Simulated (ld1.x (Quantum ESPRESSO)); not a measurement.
# La (Z = 57) TM: all-electron and pseudo phase curves

```
Element                 : lanthanum
Generator               : ld1.x (Quantum ESPRESSO) 7.5
Type                    : norm-conserving Troullier–Martins (Kleinman–Bylander form)
Functional              : LDA (PZ)
Relativity              : non-relativistic
Frozen core             : [Xe]
Valence charge          : 3
Reference configuration : 4f0 5d1 6s1.5 6p0.5
Partial waves           : 6p (bound): rc 3.60 bohr; 5d (bound): rc 2.55 bohr; 4f (bound, empty): rc 1.65 bohr; 6s (bound): rc 3.55 bohr
Local potential         : the s channel
Core correction         : a·sin(br)/r model core, default radius (core density twice the valence density)
```

The phase is arctan(r·u′/u) with u = r·R(r), unwrapped; energies in Ry, scanned from -3 to 5 Ry. A pole is an energy at which the radial function vanishes at the test radius. The pseudo phase is shifted by a multiple of π to meet the all-electron one at the reference energy, and phase errors are pseudo minus all-electron; the curves can meet again beyond the range given. Levels narrower than the energy grid can be missing from the lists of poles. n/a: not evaluated, since a narrow level or a reset projector energy made the automatic matching unsafe.

```csv
channel,radius (bohr),reference energy (Ry),"poles, all-electron","poles, pseudo",unbroken range about the reference energy with phases within 0.05 rad,phase error 1 Ry above the reference energy (rad)
s,3.91,-0.29,"-2.67, 0.93","0.74, 2.72",-2.6 to 0.8,-0.039
p,3.91,-0.13,"-1.65, 1.57",1.23,-1.4 to 0.1,-0.062
d,3.91,-0.31,"-0.06, 2.91","-0.05, 4.07",below 0.5,+0.093
f,3.91,-0.63,"1.72, 4.97",3.16,n/a,n/a
```

Phases in the f channel:

```json
{"E (Ry)": "-3.00", "all-electron": "1.429", "pseudo": "1.430"}
{"E (Ry)": "-2.76", "all-electron": "1.424", "pseudo": "1.425"}
{"E (Ry)": "-2.52", "all-electron": "1.417", "pseudo": "1.419"}
{"E (Ry)": "-2.28", "all-electron": "1.410", "pseudo": "1.412"}
{"E (Ry)": "-2.04", "all-electron": "1.402", "pseudo": "1.404"}
{"E (Ry)": "-1.80", "all-electron": "1.393", "pseudo": "1.395"}
{"E (Ry)": "-1.56", "all-electron": "1.381", "pseudo": "1.385"}
{"E (Ry)": "-1.32", "all-electron": "1.367", "pseudo": "1.372"}
{"E (Ry)": "-1.08", "all-electron": "1.348", "pseudo": "1.355"}
{"E (Ry)": "-0.84", "all-electron": "1.318", "pseudo": "1.329"}
{"E (Ry)": "-0.60", "all-electron": "-1.728", "pseudo": "-1.718"}
{"E (Ry)": "-0.36", "all-electron": "-1.854", "pseudo": "-1.830"}
{"E (Ry)": "-0.12", "all-electron": "-1.916", "pseudo": "-1.873"}
{"E (Ry)": "0.12", "all-electron": "-2.013", "pseudo": "-1.928"}
{"E (Ry)": "0.36", "all-electron": "-2.213", "pseudo": "-2.011"}
{"E (Ry)": "0.60", "all-electron": "-2.784", "pseudo": "-2.155"}
{"E (Ry)": "0.84", "all-electron": "-3.890", "pseudo": "-2.449"}
{"E (Ry)": "1.08", "all-electron": "-4.384", "pseudo": "-3.095"}
{"E (Ry)": "1.32", "all-electron": "-4.568", "pseudo": "-3.861"}
{"E (Ry)": "1.56", "all-electron": "-4.665", "pseudo": "-4.248"}
{"E (Ry)": "1.80", "all-electron": "-4.733", "pseudo": "-4.428"}
{"E (Ry)": "2.04", "all-electron": "-4.790", "pseudo": "-4.527"}
{"E (Ry)": "2.28", "all-electron": "-4.852", "pseudo": "-4.590"}
{"E (Ry)": "2.52", "all-electron": "-4.937", "pseudo": "-4.634"}
{"E (Ry)": "2.76", "all-electron": "-5.091", "pseudo": "-4.668"}
{"E (Ry)": "3.00", "all-electron": "-5.537", "pseudo": "-4.696"}
{"E (Ry)": "3.24", "all-electron": "-6.843", "pseudo": "-4.720"}
{"E (Ry)": "3.48", "all-electron": "-7.446", "pseudo": "-4.742"}
{"E (Ry)": "3.72", "all-electron": "-7.626", "pseudo": "-4.764"}
{"E (Ry)": "3.96", "all-electron": "-7.711", "pseudo": "-4.788"}
{"E (Ry)": "4.20", "all-electron": "-7.762", "pseudo": "-4.814"}
{"E (Ry)": "4.44", "all-electron": "-7.798", "pseudo": "-4.845"}
{"E (Ry)": "4.68", "all-electron": "-7.825", "pseudo": "-4.888"}
{"E (Ry)": "4.92", "all-electron": "-7.849", "pseudo": "-4.952"}
```

Cost: the run behind this took 1.9 s of wall time on one thread (processor not recorded).
